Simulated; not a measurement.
Sr7+, 31 electrons, occupied as [Ar] 3d8 4s2 4p1 4d2 (not the ground configuration). Method: scalar-relativistic Kohn-Sham, PBE, spin-polarised, spherical densities, finite nucleus; open shells are filled with parallel spins first (spin-orbit coupling, left out, can overturn this in heavy ions); Fermi nuclear charge, rms radius 4.224 fm; computed with a radial shooting solver on a logarithmic mesh with Libxc functionals.

Unscreened Slater integrals over Kohn-Sham orbitals (hartree). They are taken over the spin-up orbitals.

integral      value
F0(4d,4d)   0.62929
F2(4d,4d)   0.32815
F4(4d,4d)   0.22150
F0(4d,4p)   0.66935
F2(4d,4p)   0.34676
G1(4d,4p)   0.43783
G3(4d,4p)   0.27447
F0(4d,4s)   0.68733
G2(4d,4s)   0.33107
F0(4d,3d)   0.82717
F2(4d,3d)   0.18747
F4(4d,3d)  0.086884
G0(4d,3d)  0.065292
G2(4d,3d)  0.074728
G4(4d,3d)  0.056592
F0(4p,4p)   0.72037
F2(4p,4p)   0.38444
F0(4p,4s)   0.74382
G1(4p,4s)   0.51011
F0(4p,3d)   0.92058
F2(4p,3d)   0.23146
G1(4p,3d)  0.076840
G3(4p,3d)  0.074635
F0(4s,4s)   0.77043
F0(4s,3d)   0.97209
G2(4s,3d)  0.086573
F0(3d,3d)    1.9389
F2(3d,3d)   0.95545
F4(3d,3d)   0.60713

Derived for the open shells (J is the average intra-shell exchange parameter used in DFT+U). 3d: Racah B = F2/49 - 5 F4/441 = 0.01262 hartree, C = 35 F4/441 = 0.04818 hartree, C/B = 3.82, F4/F2 = 0.635, J = (F2 + F4)/14 = 0.1116 hartree. 4p: J = F2/5 = 0.07689 hartree. 4d: Racah B = F2/49 - 5 F4/441 = 0.004186 hartree, C = 35 F4/441 = 0.01758 hartree, C/B = 4.20, F4/F2 = 0.675, J = (F2 + F4)/14 = 0.03926 hartree.

Time and hardware: the run behind this needed 0.19 s on one thread of AMD EPYC 7R43. The host was shared with other jobs, which can slow a run.
